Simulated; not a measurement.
Task: Og0.2+, 117.8 electrons, occupied as [Rn] 5f14 6d10 7s1.8 7p6 (fractional occupations, a model configuration). All-electron calculation, Dirac Kohn-Sham, PBE, spin-unpolarised, spherical densities, point nucleus. Program: a radial shooting solver on a logarithmic mesh with Libxc functionals. Some entries of the table are withheld. Estimate them.

| orbital | occ. | eigenvalue (hartree) | r(max) (bohr) |
|---|---|---|---|
| 1s1/2 | 2 | -8263.689 | 0.004349 |
| 2s1/2 | 2 | -1729.033 | 0.03057 |
| 2p1/2 | 2 | -1674.165 | 0.01908 |
| 2p3/2 | 4 | -1124.359 | 0.03247 |
| 3s1/2 | 2 | -468.8840 | 0.08947 |
| 3p1/2 | 2 | -445.4202 | 0.08116 |
| 3p3/2 | 4 | -310.9516 | 0.1069 |
| 3d3/2 | 4 | -280.3689 | 0.08038 |
| 3d5/2 | 6 | -259.4624 | 0.08637 |
| 4s1/2 | 2 | -138.0522 | 0.1992 |
| 4p1/2 | 2 | -127.0758 | 0.1940 |
| 4p3/2 | 4 | -88.05952 | 0.2406 |
| 4d3/2 | 4 | (1) | 0.2266 |
| 4d5/2 | 6 | (2) | 0.2378 |
| 4f5/2 | 6 | -47.51930 | 0.1929 |
| 4f7/2 | 8 | -45.78645 | 0.1976 |
| 5s1/2 | 2 | (3) | 0.3948 |
| 5p1/2 | 2 | -33.34876 | 0.3981 |
| 5p3/2 | 4 | -21.73804 | 0.4834 |
| 5d3/2 | 4 | -15.21024 | 0.4952 |
| 5d5/2 | 6 | -13.66555 | 0.5175 |
| 6s1/2 | 2 | -8.25946 | 0.7641 |
| 6p1/2 | 2 | -6.39025 | 0.7966 |
| 5f5/2 | 6 | -5.83027 | 0.5420 |
| 5f7/2 | 8 | -5.47130 | 0.5534 |
| 6p3/2 | 4 | -3.61364 | 0.9838 |
| 6d3/2 | 4 | -1.50570 | 1.119 |
| 6d5/2 | 6 | -1.25059 | 1.181 |
| 7s1/2 | 1.8 | -1.08956 | 1.609 |
| 7p1/2 | 2 | -0.60643 | 1.801 |
| 7p3/2 | 4 | -0.25590 | 2.438 |

Result: 
(1) 4d3/2 eigenvalue (hartree): -72.99205
(2) 4d5/2 eigenvalue (hartree): -67.20092
(3) 5s1/2 eigenvalue (hartree): -38.24533

The calculation behind this took 0.32 s (wall time) on one thread of Arm Neoverse N1. The host was shared, so the time is rough.
